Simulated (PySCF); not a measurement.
C6H12F2S.
SMILES with atom numbers: `[CH3:1][CH2:2][C@@H:3]([F:4])[CH2:5][S:6][C@H:7]([CH3:8])[F:9]` (hydrogens: H10, H11, H12 on C1; H13, H14 on C2; H15 on C3; H16, H17 on C5; H18 on C7; H19, H20, H21 on C8)

Computed geometry: GFN2-xTB, gas phase.

Give the optimised bond lengths and angles.

| bond | length (bohr) |
| --- | --- |
| C1–C2 | 2.878 |
| C2–C3 | 2.889 |
| C3–F4 | 2.623 |
| C3–C5 | 2.876 |
| C5–S6 | 3.451 |
| S6–C7 | 3.460 |
| C7–C8 | 2.858 |
| C7–F9 | 2.599 |
| C1–H10, C1–H11, C1–H12 | 2.055 |
| C2–H13 | 2.064 |
| C2–H14 | 2.064 |
| C3–H15 | 2.075 |
| C5–H16 | 2.055 |
| C5–H17 | 2.059 |
| C7–H18 | 2.067 |
| C8–H19, C8–H20, C8–H21 | 2.054 |

Bonds in one row agree within 0.02 bohr and their mean is given. A selection of angles:
| angle | degrees |
| --- | --- |
| C2–C1–H10 | 109.9 |
| C2–C1–H11 | 111.4 |
| H10–C1–H11 | 108.1 |
| C1–C2–C3 | 112.7 |
| C1–C2–H13 | 110.4 |
| C1–C2–H14 | 109.5 |
| C3–C2–H13 | 109.1 |
| C3–C2–H14 | 107.3 |
| H13–C2–H14 | 107.8 |
| C2–C3–F4 | 108.1 |
| C2–C3–C5 | 112.9 |
| C2–C3–H15 | 110.7 |
| F4–C3–C5 | 108.8 |
| F4–C3–H15 | 105.6 |
| C5–C3–H15 | 110.4 |
| C3–C5–S6 | 113.4 |
| C3–C5–H16 | 109.8 |
| C3–C5–H17 | 110.9 |
| S6–C5–H16 | 105.2 |
| S6–C5–H17 | 107.8 |
| H16–C5–H17 | 109.6 |
| C5–S6–C7 | 99.9 |
| S6–C7–C8 | 110.1 |
| S6–C7–F9 | 108.7 |
| S6–C7–H18 | 108.5 |
| C8–C7–F9 | 110.1 |
| C8–C7–H18 | 112.8 |
| F9–C7–H18 | 106.5 |
| C7–C8–H19 | 109.6 |
| H19–C8–H20 | 109.2 |

Torsions: C1–C2–C3–F4 164° (antiperiplanar); C2–C3–C5–S6 165° (antiperiplanar); C3–C5–S6–C7 87° (synclinal); C5–S6–C7–C8 -171° (antiperiplanar).

Of the pairs four or more bonds apart, F4···H18 is among the closest relative to their van der Waals radii: 2.43 Å, 91 % of the sum of Bondi's values.

Point group: C1 (no symmetry element, even within 0.4 Å). Whether it is a minimum is left open (no frequencies). One conformer, not necessarily the lowest.

Timing: the PBE0/pcSseg-1 NMR shielding run behind this (21 atoms in its input) took 40 s of wall time on one thread (processor not recorded).
